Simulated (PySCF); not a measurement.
C₃H₅FO₂, SMILES F[C@H](C(=O)O)C.

Coordinates come from a PBE0-D3(BJ)/def2-SVP optimisation. The values are those of a single conformer.

Two levels are set side by side: PBE/def2-TZVP (PySCF) and M06-2X/def2-TZVP (PySCF). Same geometry, gas phase. Differences are taken from unrounded values.

```json
[
 {"quantity": "orbital gap (eV)", "M06-2X": "10.87"},
 {"quantity": "highest occupied level (eV)", "M06-2X": "-10.03"},
 {"quantity": "lowest empty level (eV)", "M06-2X": "0.84"},
 {"quantity": "dipole moment (D)", "M06-2X": "0.23"},
 {"quantity": "mean polarisability (bohr³)", "M06-2X": "42.6"}
]
```

Q: What does PBE give, and how far is it from M06-2X? (The exact figures need the calculation; the answer reports its results.)

A: 
```csv
quantity,PBE,PBE minus M06-2X
orbital gap (eV),5.37,-5.50
highest occupied level (eV),-6.62,3.41
lowest empty level (eV),-1.25,-2.09
dipole moment (D),0.09,-0.14
mean polarisability (bohr³),45.0,2.4
```

PBE's occupied levels lie high since its potential decays too fast outside the molecule; exact exchange lowers them and widens the gap. Loosely held outer electrons make PBE densities more polarisable. Differences between two approximate levels are no errors against the true value.

Rough cost on one machine, each run with all the roots and properties that it gave: M06-2X against PBE about 3 times.
